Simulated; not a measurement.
Results of a calculation; reference values are marked as such.
Valence configurations of the uranium ion U+ (all share [Rn]). Level of theory: scalar-relativistic Kohn-Sham, r2SCAN, spin-unpolarised, spherical densities, finite nucleus; meta-GGA in the generalised Kohn-Sham scheme; Fermi nuclear charge, rms radius 5.8571 fm (a radial shooting solver on a logarithmic mesh with Libxc functionals). Energies are relative to 5f3 7s2; eigenvalues in eV.

valence          E (eV)    e(5f)   e(6d)   e(7p)    e(7s)
5f3 7s2           0.000  -10.437       -       -   -9.947
5f3.5 7s1.5       0.112   -8.249       -       -   -9.243
5f4 7s1           0.896   -6.313       -       -   -8.478
5f2 6d1 7s2       2.987  -13.760  -9.715       -  -10.551
5f2 7s2 7p1       7.235  -16.637       -  -7.036  -11.933
5f3 7s1 7p1       4.261  -11.773       -  -6.385  -10.531
5f4 7s0.5 7p0.5   2.670   -6.970       -  -5.282   -8.786
5f5               3.950   -3.447       -       -        -
5f3 6d1 7s1       1.399   -9.111  -7.728       -   -9.100
5f2 6d2 7s1       3.862  -12.266  -8.781       -   -9.673

NIST lists [Rn] 5f3 7s2 as the ground configuration; this level of theory agrees among the configurations tried. The energies are those of spherical spin-averaged densities, not of single terms.

Cost: 10 timed runs behind this took 0.17 to 0.22 s of wall time each (median 0.17 s), on one thread (processor not recorded).
